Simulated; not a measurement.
The curium ion Cm4+, configuration [Rn] 5f6. All-electron calculation, scalar-relativistic Kohn-Sham, Wu-Cohen GGA, spin-polarised, spherical densities, finite nucleus; open shells are filled with parallel spins first (spin-orbit coupling, left out, can overturn this in heavy ions); Fermi nuclear charge, rms radius 5.8153 fm. Program: a radial shooting solver on a logarithmic mesh with Libxc functionals.

Local quantities along the radius. ELF = 1/(1 + alpha^2) is the electron localisation function; alpha = (tau - tau_W)/tau_unif compares the Pauli kinetic energy density with that of the uniform gas (summed over spins); 4 pi r^2 rho is in e/bohr. tau is taken from the large components.

| r (bohr) | ELF | alpha | 4 pi r^2 rho |
|---|---|---|---|
| 0.0009564 | 1.000 | 0.01997 | 26.15 |
| 0.001296 | 0.999 | 0.02363 | 37.87 |
| 0.001757 | 0.999 | 0.02923 | 53.48 |
| 0.002362 | 0.999 | 0.03798 | 72.51 |
| 0.003201 | 0.997 | 0.05340 | 94.94 |
| 0.004338 | 0.993 | 0.08239 | 117.3 |
| 0.005832 | 0.981 | 0.1403 | 134.2 |
| 0.007904 | 0.930 | 0.2748 | 140.7 |
| 0.01071 | 0.741 | 0.5913 | 134.5 |
| 0.01452 | 0.427 | 1.158 | 124.0 |
| 0.01952 | 0.344 | 1.380 | 127.9 |
| 0.02645 | 0.552 | 0.9006 | 157.0 |
| 0.03585 | 0.739 | 0.5941 | 188.3 |
| 0.0482 | 0.656 | 0.7247 | 181.6 |
| 0.06533 | 0.370 | 1.305 | 153.1 |
| 0.08854 | 0.495 | 1.009 | 167.3 |
| 0.119 | 0.704 | 0.6490 | 183.6 |
| 0.1613 | 0.434 | 1.142 | 134.5 |
| 0.2186 | 0.417 | 1.182 | 121.1 |
| 0.294 | 0.714 | 0.6334 | 133.4 |
| 0.3984 | 0.478 | 1.045 | 78.19 |
| 0.5399 | 0.380 | 1.276 | 46.74 |
| 0.7259 | 0.642 | 0.7461 | 40.20 |
| 0.9838 | 0.450 | 1.105 | 23.53 |
| 1.333 | 0.515 | 0.9706 | 13.69 |
| 1.793 | 0.598 | 0.8196 | 6.614 |
| 2.429 | 0.293 | 1.552 | 1.517 |
| 3.293 | 0.021 | 6.909 | 0.1293 |
| 4.427 | 0.000 | 76.29 | 0.003431 |

On this mesh the ELF has minima near r = 0.020, 0.076, 0.19, 0.46, 1.1 bohr, which separate the shells, and maxima near 0.036 (0.74), 0.12 (0.70), 0.29 (0.71), 0.73 (0.64), 1.8 (0.60).

The calculation behind this took 0.46 s of wall time on one thread (processor not recorded).
